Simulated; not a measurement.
Someone proposes this structure and relaxes it. [SnH2F]−, start shape: T-shaped, trans H/H.

```xyz
4

Sn    -0.5009     0.0000     0.0000
H     -0.5009     0.0000     1.7378
H     -0.5009     0.0000    -1.7378
F      1.5027     0.0000     0.0000
```
Charge -1, spin multiplicity 1.

Describe the outcome of relaxing it with PBE-D3(BJ)/def2-TZVPD with def2 ECPs, restricted as run.

After 6 energy evaluations the energy has fallen by 10.9 kcal/mol and the intended bonds are there, in a shape that is planar with angles of 109°, 109° and 142°. The end point (C2v): first-order saddle, 1273i cm⁻¹. The lowest imaginary mode moves mainly H2, H3. The symmetry of the start probably held the run here.
Pushed off the saddle, the structure relaxes by a further 57.1 kcal/mol and now the bonds are those of the previous point, in a shape that is pyramidal, angles summing to 280° (now against before: H–Sn 1.83 against 1.68 Å; F–Sn 2.07 against 2.02 Å; sorted bond angles differing by up to 52°). The end point (Cs): minimum.

Final geometry:
```xyz
4

Sn    -0.1684     0.6606     0.0000
H     -0.7907    -0.4723     1.2993
H     -0.7907    -0.4723    -1.2993
F      1.7498    -0.1174     0.0000
```

Bonds are judged by distance (1.2 times the sum of covalent radii, 1.32 for bridging hydrogen, 1.5 where pieces are held stiffly; atoms across a flat four-ring of two O, N, S or halogen bridges, and doubly bridged s-block atoms, are not joined).
